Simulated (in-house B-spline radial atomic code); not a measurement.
Settings and results of a run for In²⁺. Computed with a B-spline radial code for spherical atoms: Dirac-Kohn-Sham HSE06, spherical fractional occupations, Fermi nucleus of rms radius 4.6156 fm.

Command:
```bash
python run_scf.py task.json out
```
Settings (nuclear radius in fm, mass in u):
```
Z                49
configuration    [Kr] 4d10 5s1
hamiltonian      dirac
method           hse06
spin_polarised   False
nucleus          fermi
rms_radius       4.6156
atomic_mass      114.90388
speed_of_light   137.035999084
```

Output (hartree, bohr):
```
 radial grid: 79 intervals, B-splines of order 8, outer radius 53.7037 bohr

 iter        energy (Eh)    residual
    1       -5874.437128    5.31e-01
    2       -5876.797206    4.04e-01
    3       -5881.935859    6.17e-02
    4       -5882.050545    1.26e-02
    5       -5882.055449    4.54e-03
    6       -5882.055766    9.37e-04
    7       -5882.055776    5.41e-04
    8       -5882.055787    2.62e-06
    9       -5882.055787    2.84e-07

 total energy                     -5882.05579
 kinetic                            6179.9999
 electron-nucleus                 -14242.9502
 Hartree                            2340.2768
 exact exchange                      -38.4885
 exchange-correlation               -120.8938

 first-order corrections (not in the total)
   Gaunt                             4.5959
   retardation                      -0.4684
   frequency dependence             -0.0379
   self-energy                       3.1108
   Uehling                          -0.3990
   Wichmann-Kroll                    0.0079
   recoil                            0.0192

 orbital      occ     eigenvalue          <r>       <r^2>       <1/r>       r_max    small
 1s1/2      2.000     -1023.2887    0.0297094  0.00119433     51.8613     0.01922  3.23e-02
 2s1/2      2.000      -154.5635     0.128064   0.0193969      12.007      0.1087  6.83e-03
 2p1/2      2.000      -144.0578     0.108481   0.0144633     11.9773     0.08387  6.84e-03
 2p3/2      4.000      -136.3001     0.113743   0.0157721     11.1889     0.08829  6.54e-03
 3s1/2      2.000       -30.2299     0.347762    0.138418     4.23429      0.3154  1.96e-03
 3p1/2      2.000       -25.9793     0.339033    0.133623     4.13823       0.302  1.90e-03
 3p3/2      4.000       -24.5672     0.350013    0.142208     3.94698      0.3121  1.82e-03
 3d3/2      4.000       -17.0765     0.321985    0.123242     3.78584      0.2567  1.70e-03
 3d5/2      6.000       -16.7883     0.325504    0.125804     3.73624      0.2596  1.68e-03
 4s1/2      2.000        -5.2825      0.84949    0.816796      1.6346      0.7709  5.08e-04
 4p1/2      2.000        -3.8761     0.902885    0.932059     1.51564      0.8008  4.49e-04
 4p3/2      4.000        -3.6294     0.932292    0.993901     1.45545      0.8251  4.26e-04
 4d3/2      4.000        -1.4386      1.15303     1.58012     1.15698      0.9251  2.85e-04
 4d5/2      6.000        -1.4059      1.16817     1.62251     1.14048      0.9351  2.78e-04
 5s1/2      1.000        -0.8602       2.3681      6.3228    0.541392       2.061  7.20e-05
```


For the Dirac Hamiltonian the kinetic term is c α·p + (β - 1)c².

Caution: exact exchange at fractional occupations of open shells leaves self-interaction of up to several eV.

Run time: the calculation behind this needed 1.8 s of wall time on one thread (processor not recorded).
